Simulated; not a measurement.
Al(SbMe3)H3 (C3H12AlSb). Charge 0, multiplicity 1. Geometry r2SCAN-D4/def2-SVP.

```xyz
17

Al    0.545   -2.848    0.193
Sb    0.033   -0.126    0.016
C     0.175    0.819   -1.916
C    -1.919    0.589    0.590
C     1.237    1.258    1.149
H    -0.065    1.889   -1.827
H    -0.530    0.336   -2.608
H     1.196    0.697   -2.304
H    -2.680    0.095   -0.030
H    -2.101    0.341    1.645
H    -1.973    1.678    0.449
H     1.151    1.021    2.219
H     2.289    1.156    0.845
H     0.894    2.286    0.966
H     1.987   -2.852   -0.508
H    -0.714   -3.349   -0.666
H     0.476   -2.990    1.789
```

In the def2 sets Sb takes a core potential, while STO-3G treats all electrons; there is no spin–orbit coupling.

Problem. Estimate the orbital energies around the gap (eV) with HF/STO-3G, PBE-D4/def2-TZVP, r2SCANh-D4/def2-TZVP, PBE0-D4/def2-SVP, PBE0-D4/def2-TZVPD.

Solution. 
| orbital | HF/STO-3G | PBE-D4/def2-TZVP | r2SCANh-D4/def2-TZVP | PBE0-D4/def2-SVP | PBE0-D4/def2-TZVPD |
| --- | --- | --- | --- | --- | --- |
| HOMO−13 | -24.60 | -17.28 | -19.01 | -19.44 | -19.63 |
| HOMO−12 | -16.05 | -13.30 | -14.38 | -15.00 | -14.98 |
| HOMO−11 | -15.37 | -10.80 | -11.80 | -12.40 | -12.40 |
| HOMO−10 | -15.02 | -10.52 | -11.50 | -12.09 | -12.09 |
| HOMO−9 | -15.01 | -10.52 | -11.50 | -12.09 | -12.09 |
| HOMO−8 | -14.71 | -10.22 | -11.19 | -11.76 | -11.78 |
| HOMO−7 | -14.70 | -10.22 | -11.19 | -11.76 | -11.78 |
| HOMO−6 | -14.52 | -10.04 | -11.01 | -11.57 | -11.60 |
| HOMO−5 | -12.65 | -9.47 | -10.36 | -10.93 | -10.97 |
| HOMO−4 | -10.66 | -7.91 | -8.63 | -9.16 | -9.12 |
| HOMO−3 | -10.66 | -7.91 | -8.63 | -9.16 | -9.12 |
| HOMO−2 | -7.83 | -6.43 | -7.12 | -7.55 | -7.60 |
| HOMO−1 | -7.83 | -6.37 | -7.12 | -7.55 | -7.60 |
| HOMO | -7.61 | -6.37 | -7.04 | -7.45 | -7.45 |
| LUMO | 8.46 | -1.00 | -0.51 | -0.01 | -0.36 |
| LUMO+1 | 8.46 | -1.00 | -0.50 | 0.00 | -0.36 |
| LUMO+2 | 11.08 | -0.57 | 0.11 | 0.48 | -0.22 |
| LUMO+3 | 13.24 | -0.28 | 0.63 | 0.99 | 0.21 |
| LUMO+4 | 14.29 | 0.84 | 1.67 | 2.09 | 0.87 |
| LUMO+5 | 18.43 | 1.31 | 2.07 | 2.62 | 1.18 |

Time and hardware: 5 timed runs behind this (inputs of 17 atoms) took 0.55 to 14 s of wall time each (median 4.1 s), on 2 threads of AMD EPYC 7R13, plus one NVIDIA H100 GPU for one of the runs. Of these: PBE0-D4/def2-SVP single point, 3.2 s on 2 threads; PBE-D4/def2-TZVP single point, 4.1 s on 2 threads; PBE0-D4/def2-TZVPD single point, 4.5 s on one NVIDIA H100 GPU, with 2 threads; r2SCANh-D4/def2-TZVP single point, 14 s on 2 threads. This isn't a like-for-like benchmark. The hosts and some GPUs were shared with other jobs. The program was a development build.
